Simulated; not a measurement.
Species: iodo(trimethyl)germane, C3H9GeI (charge 0, singlet). SMILES: [CH3][Ge]([I])([CH3])[CH3]
Structure (B3LYP-D3(BJ)/def2-TZVP minimum search):
```
Ge
C 1 1.9603
H 2 1.0889 1 110.13
H 2 1.0889 3 108.91 1 -120.87
H 2 1.0917 3 109.05 4 -118.90
C 1 1.9603 2 112.10 3 56.38
H 6 1.0889 1 110.13 2 -176.52
H 6 1.0889 7 108.91 1 -120.87
H 6 1.0917 7 109.05 8 -118.90
C 1 1.9603 2 112.10 3 -176.52
H 10 1.0889 1 110.13 2 176.52
H 10 1.0889 11 108.91 1 120.87
H 10 1.0917 11 109.05 12 118.90
I 1 2.5704 2 106.69 3 -60.07
```
Charge 0, spin multiplicity 1.

Quantity: size of the dipole moment, in D. Set-up: no spin-orbit coupling; 6-31G* and kin with 6d, 5d where marked; LANL2DZ with its own core potentials from Na on; no dispersion term unless named; def2 sets with scalar-relativistic core potentials past Kr; STO-3G and 3-21G all-electron and non-relativistic. Ab initio and DFT rows: single points at B3LYP-D3(BJ) geometries.

```
level                            program  size of the dipole moment (D)
-------------------------------  -------  -----------------------------
PBE/STO-3G                       unnamed                           2.86
PBE/3-21G                        unnamed                           3.32
PBE/LANL2DZ                      unnamed                           3.34
PBE/def2-SVP                     unnamed                           2.96
PBE/6-31G* with LANL2DZ past Ar  unnamed                           3.46
```

No value to compare with is used here. The 5 habitual levels span 2.86 (PBE/STO-3G) to 3.46 D (PBE/6-31G* with LANL2DZ past Ar).

The sets are all those run for this method; left out are runs that failed, that the program found above a lower state of the same kind, or whose <S^2> lies over 0.5 above the pure value.
